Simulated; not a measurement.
Reactions of `[SiH3][O][In]([SH])[Br]`.

Computed with an electronic-structure code on PBE0-D4/def2-TZVP structures; ΔE is electronic, products minus reactants. CCSD(T)/CBS is the MP2 limit (def2-TZVPP, def2-QZVPP) plus CCSD(T) − MP2 in def2-TZVPP, frozen cores. This one scheme is used for every species. DFT in def2-TZVPP. def2 core potentials past Kr. For Br, Ga, In outer-core shells are correlated without core-valence functions, which leaves a few kJ/mol of doubt a bond. Scalar relativity is left out up to krypton. One conformer a species, not always the lowest.

| reaction | PBE-D4 (kcal/mol) | ωB97M-V (kcal/mol) |
| --- | --- | --- |
| `[SiH3][O][In]([SH])[Br]` + `OBN[SiH3]` → `OBN([SiH3])[SiH3]` + `[OH][In]([SH])[Br]` | 10.4 | 12.3 |
| `[SiH3][O][In]([SH])[Br]` + `C=N[SiH2]N` → `[NH2][In]([SH])[O][SiH3]` + `C=N[SiH2]Br` | 18.9 | 20.6 |
| `[SiH3][O][In]([SH])[Br]` + `[OH][Ga]([OH])[F]` → `[OH][Ga]([F])[O][SiH3]` + `[OH][In]([SH])[Br]` | 0.2 | 0.6 |
| `[SiH3][O][In]([SH])[Br]` + `NB(F)F` → `[NH2][In]([SH])[Br]` + `FB(F)O[SiH3]` | 3.9 | 3.4 |
| `[SiH3][O][In]([SH])[Br]` + `[OH][Al]([Cl])[Cl]` → `[SiH3][O][Al]([Cl])[Cl]` + `[OH][In]([SH])[Br]` | -1.8 | -1.6 |
| `[SiH3][O][In]([SH])[Br]` + `[F][Ga]([F])[F]` → `[F][In]([SH])[O][SiH3]` + `[F][Ga]([F])[Br]` | 5.2 | 6.2 |
| `[SiH3][O][In]([SH])[Br]` + `NB(S)Br` → `[SH][In]([SH])[Br]` + `NB(Br)O[SiH3]` | -25.9 | -27.6 |
| `[SiH3][O][In]([SH])[Br]` + `O[SiH](F)F` → `F[SiH](F)O[SiH3]` + `[OH][In]([SH])[Br]` | -1.1 | -0.6 |
| `[SiH3][O][In]([SH])[Br]` + `[NH2][Ga]([Cl])[Cl]` → `[SiH3][O][In]([SH])[Cl]` + `[NH2][Ga]([Cl])[Br]` | 2.0 | 2.0 |
| `[SiH3][O][In]([SH])[Br]` + `C[O][Al]([OH])[F]` → `[OH][In]([SH])[O][SiH3]` + `C[O][Al]([F])[Br]` | 17.7 | 19.5 |

Problem. Give the CCSD(T)/CBS values in the same order. (Estimate.)

Solution. The calculation gave: 12.8, 19.4, 1.0, 3.6, -1.2, 6.6, -25.8, -0.3, 2.2, 18.8 kcal/mol.

Largest T1 diagnostic: 0.016, for `[OH][In]([SH])[O][SiH3]`.

Wall-clock times of runs on species here (4 to 13 atoms): PBE-D4/def2-TZVPP single point (28 runs), 0.65 to 16 s each on 2 to 4 threads; wB97M-V/def2-TZVPP single point (28 runs), 2.8 to 43 s each on 2 to 4 threads; CCSD(T)/def2-QZVPP single point (3 runs), 14 to 22 s each on one NVIDIA H100 GPU, with 2 threads; PBE0-D4/def2-TZVP vibrational analysis (22 runs), 17 s to 4.4 min each on 2 to 4 threads, plus one NVIDIA H100 GPU for one of the runs. They ran on various AMD EPYC, Arm Neoverse and Intel Xeon processors (where recorded). Some hosts and some GPUs were shared, so the times are rough. The program was a development build.
